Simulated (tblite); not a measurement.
All values are computed: GFN2-xTB (tblite) harmonic vibrations without scaling, gas phase. This tight-binding method is rough: wavenumbers can miss measured ones by several per cent, in bad cases by 10 to 20. One conformer each. Open shells enter through the occupations alone, without spin polarisation, and single modes of such species can be off by tens of per cent. Thermal functions are those of the rigid rotor and harmonic oscillator, without mixing of conformers.

Question: Order these by their ideal-gas entropy at 500 K and 1 bar, highest first (J/(mol K)).
A. `C1CC[S+]C=1F` [radical]
B. `CC(C)=C=CF`
C. `O=C([C@@H]1C[CH]O1)C(F)(F)F` [radical]
D. `O=[S@@]1O[CH][C@@](F)(C(F)(F)F)O1` [radical]
E. `c1(cnc(s1)[N+]#[C-])-n1cccc1`

Answer: D (542.6), E (528.9), C (503.7), B (423.6), A (388.4).

```csv
SMILES,atoms,mass (u),symmetry number,modes under 300 cm⁻¹,ZPE (kJ/mol),S translation (J/(mol K)),S rotation,S vibration,S spin,S,Cp
O=[S@@]1O[CH][C@@](F)(C(F)(F)F)O1,12,192.96,1,7,125.2,185.2,133.1,218.4,5.8,542.6,213.8
[C-]#[N+]c1ncc(-n2cccc2)s1,17,175.02,1,6,296.2,184.0,134.7,210.3,0.0,528.9,242.1
O=C([C@@H]1C[CH]O1)C(F)(F)F,14,153.02,1,7,218.9,182.3,128.6,187.0,5.8,503.7,209.1
CC(C)=C=CF,13,86.05,1,5,269.3,175.2,120.0,128.4,0.0,423.6,159.8
FC1=CCC[S+]1,11,104.01,1,2,204.9,177.5,118.9,86.2,5.8,388.4,143.4
```

Entropies and Cp are for 500 K and 1 bar.

Timing: 5 timed runs behind this (GFN2-xTB harmonic vibrations; inputs of 11 to 17 atoms) needed 0.25 to 0.84 s of wall time each (median 0.44 s), on one thread of Arm Neoverse V1 or Intel Xeon Platinum 8259CL. The hosts were shared with other jobs.
